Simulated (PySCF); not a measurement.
Ra(CN)2 at several levels of theory

Computed with PySCF 2.14.0 (density fitting, no spin-orbit coupling) at the geometry relaxed with BP86:

```xyz
5
Ra(CN)2 (singlet)
Ra   -0.4242    1.1342    0.0000
C     0.0698   -0.1867    2.3402
N     0.2189   -0.5852    3.4436
C     0.0698   -0.1867   -2.3402
N     0.2189   -0.5852   -3.4436
```

```
level                                           basis    state  HOMO (eV)  gap (eV)  charge on Ra1 (e)  dipole about the centre of mass (D)  largest force component (eV/Å)
 BP86    Ra CRENBL with ECP78, C def2-SVP, N def2-SVP  singlet      -6.38      3.62               1.23                                 9.91                            0.01
 BP86  Ra CRENBL with ECP78, C def2-TZVP, N def2-TZVP  singlet      -6.55      3.69               1.51                                10.17                            0.85
 BP86      Ra cc-pVDZ-X2C, C x2c-SVPall, N x2c-SVPall  singlet      -6.41      3.48               1.00                                 9.85                            0.16
```

Charges are Mulliken's, which hang on the basis. The relaxation used the grid (50, 194), these runs (75, 302) or, all-electron (x2c bases, spin-free X2C Hamiltonian), (99, 590).

**Question.** Order these levels, in the first row's basis, by the HOMO–LUMO gap they give here, smallest first.
A. TPSSh
B. B3LYP
C. BLYP
D. TPSS

**Answer.** C (3.23 eV), D (3.65 eV), A (4.46 eV), B (4.92 eV).

**Question.** And their other results?

**Answer.** 
```tsv
level	state	HOMO (eV)	gap (eV)	charge on Ra1 (e)	dipole about the centre of mass (D)	largest force component (eV/Å)
BLYP	singlet	-6.16	3.23	1.18	9.85	0.16
TPSSh	singlet	-7.00	4.46	1.33	10.23	0.92
B3LYP	singlet	-7.57	4.92	1.28	10.25	1.40
TPSS	singlet	-6.38	3.65	1.29	10.06	0.37
```

In the first row's basis the gap widens with exact exchange: 3.2 to 3.6 eV for BLYP, BP86, TPSS (none); 4.5 to 4.9 eV for TPSSh, B3LYP (a fixed share).

No frequency check is given that shows the relaxed geometry to be a minimum, and it was reached by following one of several unstable modes of a saddle point.

Timing: 7 timed runs behind this (inputs of 5 atoms) needed 4.8 to 43 s of wall time each (median 6.9 s), on 2 threads of Arm Neoverse N1. The hosts were shared, so the times are rough.
